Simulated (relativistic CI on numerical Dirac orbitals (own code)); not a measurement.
Radial Dirac CI calculation of Md⁴⁺.

Command:

```sh
python run_levels.py task.json out
```

Input:

```
atom Md  Z=101  charge=4  electrons=97
nucleus A=258  rms_radius_fm=5.3029
hamiltonian dirac-coulomb  breit=on  qed=on  c_scale=1
orbitals kli  potential=per-configuration
slater_scale 1
correlation none
mixing on
grid step=0.0125 r_max=64.7
scf mixing=0.2 start=green max_iterations=150 tolerance=2e-08 node_fill=0.05
configurations
  [Rn] 5f11
  [Xe] 4f14 5d10 5f13 6s2 6p4
  [Rn] 5f10 7s
end
```

Output:

```
SCF 1: [Rn] 5f11
 iter      energy (Ha)   residual   last orbital (Ha)
    1    -35699.169629   4.04e+00     -5.21378
    2    -35753.870922   2.64e+00     -4.16225
    3    -35792.910873   6.86e-01     -2.63465
    4    -35794.679433   5.31e-01     -2.75275
    5    -35795.937104   1.16e-01     -2.72501
    6    -35795.967217   4.45e-02     -2.69775
    7    -35795.972307   7.31e-03     -2.67830
    8    -35795.968308   1.26e-02     -2.67445
    9    -35795.972259   1.51e-03     -2.67977
   10    -35795.972724   8.91e-05     -2.68056
   11    -35795.972674   6.66e-05     -2.68070
   12    -35795.972694   9.32e-06     -2.68075
   13    -35795.972690   1.03e-06     -2.68075
   14    -35795.972690   7.14e-07     -2.68075
   15    -35795.972690   5.73e-08     -2.68075
   16    -35795.972690   4.61e-08     -2.68075
   17    -35795.972690   3.53e-08     -2.68075
   18    -35795.972690   6.06e-09     -2.68075
SCF 2: [Xe] 4f14 5d10 5f13 6s2 6p4
 iter      energy (Ha)   residual   last orbital (Ha)
    1    -35690.470126   4.21e+00     -5.21378
    2    -35749.863928   2.73e+00     -4.11509
    3    -35790.144261   8.27e-01     -2.55878
    4    -35792.866476   5.50e-01     -2.69265
    5    -35794.233248   1.96e-01     -2.65778
    6    -35794.382161   5.79e-02     -2.60950
    7    -35794.392800   2.94e-02     -2.59367
    8    -35794.388274   1.29e-02     -2.57741
    9    -35794.393616   1.18e-03     -2.58237
   10    -35794.393520   5.23e-04     -2.58233
      ... 5 steps not shown
SCF 3: [Rn] 5f10 7s
 iter      energy (Ha)   residual   last orbital (Ha)
    1    -35703.833948   3.93e+00     -2.41062
    2    -35755.139224   2.57e+00     -2.02863
    3    -35792.850040   5.93e-01     -1.49707
    4    -35794.167565   5.19e-01     -1.52827
    5    -35795.170200   1.93e-01     -1.48520
    6    -35795.253370   1.18e-01     -1.47696
    7    -35795.277061   1.80e-02     -1.45589
    8    -35795.279713   1.11e-02     -1.45666
    9    -35795.283607   7.27e-04     -1.45789
   10    -35795.283558   4.48e-04     -1.45780
   11    -35795.283464   7.05e-06     -1.45769
   12    -35795.283466   6.05e-06     -1.45769
   13    -35795.283465   1.49e-07     -1.45769
   14    -35795.283465   1.09e-08     -1.45769
orbital energies (Ha): 5p3/2 -11.9377  5d3/2 -7.6220  5d5/2 -7.0666  6s -4.2581  5f5/2 -2.2940  5f7/2 -2.2078  6p1/2 -3.3360  6p3/2 -2.6808
configuration averages (Ha): Dirac-Coulomb, Breit, QED
  5f11 6p6                    -35795.972690   53.225482   38.252158
  5f13 6p4                    -35794.393379   53.205736   38.248094
  5f10 6p6 7s                 -35795.283465   53.231581   38.255300
levels: no., configuration, term, J, E (cm-1), weight
   1 5f11 6p6               4I*  15/2             0.0  0.91
   2 5f11 6p6               2G*  9/2          11942.7  0.40
   3 5f11 6p6               2H*  11/2         13918.2  0.53
   4 5f11 6p6               4I*  13/2         14558.4  0.97
   5 5f11 6p6               2P*  3/2          18601.0  0.34
   6 5f11 6p6               4I*  9/2          24106.9  0.38
   7 5f11 6p6               4I*  11/2         27032.5  0.49
   8 5f11 6p6               4F*  5/2          27335.2  0.47
   9 5f11 6p6               4F*  7/2          28378.4  0.84
  10 5f11 6p6               4S*  3/2          30348.5  0.45
  11 5f11 6p6               2K*  15/2         33072.4  0.79
  12 5f11 6p6               2G*  7/2          33290.3  0.35
  13 5f11 6p6               4G*  9/2          34375.3  0.55
  14 5f11 6p6               2H*  11/2         37783.6  0.52
lowest total energy -35704.701576 Ha
end: converged
```

Against the reference input this run has: SCF mixing 0.2, nuclear radius 5.3029 fm. The reference run ends at -35698.749266 Ha with Breit and QED terms. With a changed speed of light or nuclear radius the levels are not those of the real ion, and the QED model is not rescaled.

With so few configurations and no correlation, terms lie too far apart (by 10 to 50 % or more near neutrality), their order can be wrong, and levels of other configurations are missing.
